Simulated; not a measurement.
Values are calculated unless marked as measured or tabulated.
Problem. All-electron atom: the actinium ion Ac+ in [Rn] 6d1 7p1 (not the ground configuration). Code: a radial shooting solver on a logarithmic mesh with Libxc functionals. Model: Dirac Kohn-Sham, LDA (Slater exchange, Perdew-Wang correlation), spin-unpolarised, spherical densities, point nucleus; open shells fill j = l - 1/2 first. Some entries of the table are withheld. Estimate them.

orbital,occ.,eigenvalue (hartree),r(max) (bohr)
1s1/2,2,(1),0.008608
2s1/2,2,-724.1333,0.05103
2p1/2,2,-697.5605,0.03672
2p3/2,4,-578.1967,0.04528
3s1/2,2,(2),0.1439
3p1/2,2,-168.6370,0.1334
3p3/2,4,-141.3850,0.1505
3d3/2,4,-122.0327,0.1160
3d5/2,6,-116.4092,0.1206
4s1/2,2,-45.03758,0.3209
4p1/2,2,-39.66735,0.3172
4p3/2,4,-32.67657,0.3510
4d3/2,4,-24.04994,0.3394
4d5/2,6,-22.75441,0.3492
4f5/2,6,-11.43746,(3)
4f7/2,8,-11.11113,(4)
5s1/2,2,-9.86019,0.6745
5p1/2,2,-7.83533,(5)
5p3/2,4,-6.25621,(6)
5d3/2,4,-3.31068,0.8442
5d5/2,6,-3.08261,0.8691
6s1/2,2,-1.73453,1.462
6p1/2,2,-1.17098,1.608
6p3/2,4,-0.91912,1.805
6d3/2,1,-0.31228,2.508
6d5/2,0,-0.29471,2.611
7p1/2,1,-0.23377,4.286
7p3/2,0,-0.20253,4.807

Solution. 
(1) 1s1/2 eigenvalue (hartree): -3925.475
(2) 3s1/2 eigenvalue (hartree): -180.6997
(3) 4f5/2 r(max) (bohr): 0.2995
(4) 4f7/2 r(max) (bohr): 0.3039
(5) 5p1/2 r(max) (bohr): 0.6970
(6) 5p3/2 r(max) (bohr): 0.7699

Timing: the calculation behind this took 0.22 s (wall time) on one thread (processor not recorded).
